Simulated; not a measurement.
Xe II, 53 electrons, occupied as [Kr] 4d10 5s2 5p5. All-electron calculation, Dirac Kohn-Sham, BLYP, spin-unpolarised, spherical densities, finite nucleus; open shells fill j = l - 1/2 first; Fermi nuclear charge, rms radius 4.7859 fm. Program: a radial shooting solver on a logarithmic mesh with Libxc functionals.

X-ray form factor f0, the Fourier transform of the density (f0(0) = 53):

sin(theta)/lambda (1/angstrom)  f0 (electrons)
0.05                                    52.092
0.1                                     49.684
0.15                                    46.486
0.2                                     43.161
0.25                                    40.074
0.3                                     37.325
0.4                                     32.668
0.5                                     28.766
0.6                                     25.469
0.8                                     20.636
1                                       17.594
1.25                                    14.875
1.5                                     12.483
2                                        8.563

Timing: the calculation behind this took 0.12 s on one thread of Arm Neoverse V2. The host was shared with other jobs.
